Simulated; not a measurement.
`[F][GeH]([Cl])[O][SiH3]` + H–F → `[F][GeH]([F])[Cl]` + silanol at 400 K and 1 bar (ligand exchange at a Ge–O bond).

Isolated molecules relaxed with PBE0-D4/def2-TZVP; ΔE leaves out vibrations. CCSD(T)/CBS adds triple-zeta CCSD(T) − MP2 to the extrapolated MP2 energy (def2 sets, frozen cores). This one scheme is used for every species. For Ge outer-core shells are correlated without core-valence functions, which leaves a few kJ/mol of doubt a bond. Scalar relativity is left out up to krypton. Each species was taken in one conformer, which may not be the lowest.

```
                  species  CCSD(T)/CBS energy (Eh)  H − E (kJ/mol)  S (J/(mol·K))
`[F][GeH]([Cl])[O][SiH3]`              -3002.48481           145.7          434.0
                      H–F               -100.39570            36.5          182.2
      `[F][GeH]([F])[Cl]`              -2736.19042            61.4          338.7
                `O[SiH3]`               -366.69042           120.0          276.4
```

H − E and S are ideal-gas, rigid-rotor, harmonic terms from PBE0-D4/def2-TZVP, for one conformer and one mirror image of each species. 1 Eh = 2625.50 kJ/mol, R = 8.31446 J/(mol·K).

Question: By hand: ΔE, ΔH, ΔS and ΔG.

Answer: ΔE = (-2736.19042) + (-366.69042) − (-3002.48481) − (-100.39570) = -0.00033 Eh = -0.9 kJ/mol. Δ(H − E) = 61.4 + 120.0 − 145.7 − 36.5 = -0.8, so ΔH = -1.7 kJ/mol. ΔS = 338.7 + 276.4 − 434.0 − 182.2 = -1.1 J/(mol·K). ΔG = -1.7 − 400 × (-1.1)/1000 = -1.3 kJ/mol.

Question: By hand: the equilibrium constant, and the temperature at which ΔG would vanish if ΔH and ΔS stayed fixed.

Answer: log₁₀ K = −ΔG/(RT ln 10) = 0.2. ΔG = 0 at ΔH/ΔS = 1545 K, though so small a ΔH makes that figure unsure.

The number of gas molecules stays the same, so ΔS is small and ΔH decides. The sign of ΔG lies within the doubt. A doubt of 5 kJ/mol in ΔE shifts log₁₀ K by 0.7 here. Other conformers and mirror images would add mixing entropy, several J/(mol·K) or more a flexible species. Modes under 60 cm⁻¹, often nearly free rotors, make the harmonic entropy too high. These are equilibria of isolated gas molecules and say nothing of rates. Largest T1 diagnostic: 0.012 (customary marks: 0.02 for closed shells, 0.045 for open ones).

Wall times of runs on species here (2 to 9 atoms): PBE0-D4/def2-TZVP relaxation (4 runs), 0.76 to 32 s each; PBE0-D4/def2-TZVP vibrational analysis (4 runs), 1.2 s to 2.5 min each. They ran on 2 to 4 threads of Arm Neoverse V1 (where recorded). Some hosts were shared with other jobs. The program was a development build.
